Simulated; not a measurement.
Results at the PBE0-D4/def2-TZVP geometry: HOMO energy (PBE0/def2-TZVPP) -7.61 eV; LUMO energy (PBE/def2-TZVPP) -0.76 eV; size of the dipole moment (B3LYP/def2-TZVPP) 3.19 D.

Each molecule was computed in one conformer, which needn't be the lowest.

(1) Which molecule gave them?
A. `OPN[SiH3]`
B. `[F][GeH]1[CH2]C[CH2]1`
C. `CO[SiH]1OC1=N`
D. `N=C1OC([SiH3])O1`

Results:

(1) D. The others give `CO[SiH]1OC1=N`: -7.45, -1.40, 2.43; `[F][GeH]1[CH2]C[CH2]1`: -8.02, -0.40, 2.42; `OPN[SiH3]`: -7.02, -0.89, 0.69.

B3LYP here is the variant with VWN-RPA as its local correlation; programs differ in this.

Wall time of a run on species here: PBE0-D4/def2-TZVP vibrational analysis, 2.9 min. It ran on 2 threads of Arm Neoverse V1. Shared host; development build.
